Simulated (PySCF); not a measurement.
# Telling isomers of C₆H₁₂N₂ apart by NMR

Rapidly exchanging positions averaged, one computed conformer, isolated molecule, no relativistic terms. PBE0/pcSseg-1 with gauge-including orbitals; GFN2-xTB geometry; PySCF 2.14.0 with density-fitted response routines.

Shifts are taken against calculated references (same method and geometry level): 1H (σ = 31.72 ppm), 13C (σ = 186.93 ppm) against TMS. Where no couplings were computed, multiplicities follow the n + 1 count of equivalent neighbours, and m marks all less simple cases (inequivalent or close neighbours, rings, F or P nearby). Shifts are as computed. Against solution values, carbons near 30 ppm lie about +3 ppm off and those near 130 ppm about +5 ppm. Of 1211 compounds with measured shifts, 218 miss one by over three times the rms of a fit or turn the order of signals round; such compounds aren't used in these exercises. OH and NH positions are gas-phase values without hydrogen bonding to other molecules.

(1) Tabulate the signals of `N[C@@H]1[C@H]2CC[C@@H](N)[C@@H]12`, `NN=C1CCCCC1`, `C/C=N\N(C)C1CC1` and their relative energies.

(2) What is the quickest way to tell N[C@@H]1[C@H]2CC[C@@H](N)[C@@H]12 from NN=C1CCCCC1?

(3) What is the quickest way to tell NN=C1CCCCC1 from C/C=N\N(C)C1CC1?

(4) What is the quickest way to tell N[C@@H]1[C@H]2CC[C@@H](N)[C@@H]12 from C/C=N\N(C)C1CC1?

## Answers

(1) 
```json
{"SMILES": "N[C@@H]1[C@H]2CC[C@@H](N)[C@@H]12", "carbon types": "4×CH 2×CH2", "δC": "58.2, 39.6, 36.1, 36.0, 32.0, 29.9", "δH": "4.01 (m, 1H), 2.38 (m, 1H), 2.04 (m, 1H), 2.02 (m, 1H), 1.70 (m, 1H), 1.06 (m, 1H), 1.06 (m, 1H), 0.80 (br s, 2H), 0.68 (m, 1H), 0.37 (br s, 2H)", "E rel. (kcal/mol)": "3.2"}
{"SMILES": "NN=C1CCCCC1", "carbon types": "1×C 5×CH2", "δC": "144.6, 41.9, 32.4, 31.1, 30.8, 25.4", "δH": "5.07 (br s, 2H), 2.17 (m, 2H), 2.01 (m, 2H), 1.63 (m, 2H), 1.58 (m, 2H), 1.57 (m, 2H)", "E rel. (kcal/mol)": "0.0"}
{"SMILES": "C/C=N\\N(C)C1CC1", "carbon types": "2×CH 2×CH2 2×CH3", "δC": "125.0, 49.6, 35.4, 18.3, 13.2", "δH": "6.14 (q, 1H), 3.17 (s, 3H), 2.74 (m, 1H), 2.20 (d, 3H), 0.87 (m, 2H), 0.72 (m, 2H)", "E rel. (kcal/mol)": "41.2"}
```

Energies are electronic energies at PBE0/pcSseg-1 on these geometries, without zero-point or thermal terms, each for the one conformer computed, which needn't be the lowest.

(2) Both give the same number of carbon signals, but DEPT or the intensities differ. The first has an sp3 CH bonded to N at 58.2 ppm, the second a C=N carbon (C) at 144.6 ppm. In the proton spectra the most deshielded non-exchanging signals are 4.01 (m, 1H) and 2.17 (m, 2H).

(3) Count the carbon signals: 6 against 5. The first has a C=N carbon (C) at 144.6 ppm, the second a C=N carbon (CH) at 125.0 ppm. In the proton spectra the most deshielded non-exchanging signals are 2.17 (m, 2H) and 6.14 (q, 1H).

(4) Count the carbon signals: 6 against 5. The first has an sp3 CH2 in a ring at 36.1 ppm, the second a C=N carbon (CH) at 125.0 ppm. Their most deshielded carbons lie at 58.2 and 125.0 ppm. In the proton spectra the most deshielded non-exchanging signals are 4.01 (m, 1H) and 6.14 (q, 1H).

Run times: 3 timed runs behind this (PBE0/pcSseg-1 NMR shielding; inputs of 20 atoms) took 25 to 70 s of wall time each, on one thread of Arm Neoverse N1 or Arm Neoverse V1 (where recorded). Some hosts were shared with other jobs.
